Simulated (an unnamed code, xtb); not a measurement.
System: TiOBr (charge 0, doublet). SMILES: [O]=[Ti][Br]

Atoms: Ti1, O2, Br3. Bonds: Ti1-O2, Ti1-Br3.

Optimised bond lengths (Å) and angles (degrees) at several levels: GFN-FF with xtb; HF/def2-TZVP with the unnamed code; SVWN5/def2-TZVP with the unnamed code; PBE/def2-TZVP with the unnamed code; B3LYP-D3(BJ)/def2-TZVP with the unnamed code; wB97X-V/def2-TZVP with the unnamed code; MP2/def2-TZVP with the unnamed code.

```csv
coordinate,GFN-FF,HF/def2-TZVP,SVWN5/def2-TZVP,PBE/def2-TZVP,B3LYP-D3(BJ)/def2-TZVP,wB97X-V/def2-TZVP,MP2/def2-TZVP
Ti1-O2,1.538,1.613,1.598,1.619,1.618,1.604,1.632
Ti1-Br3,2.165,2.540,2.339,2.402,2.456,2.465,2.508
O2-Ti1-Br3,179.9,166.9,113.0,117.8,131.6,138.2,143.7
```
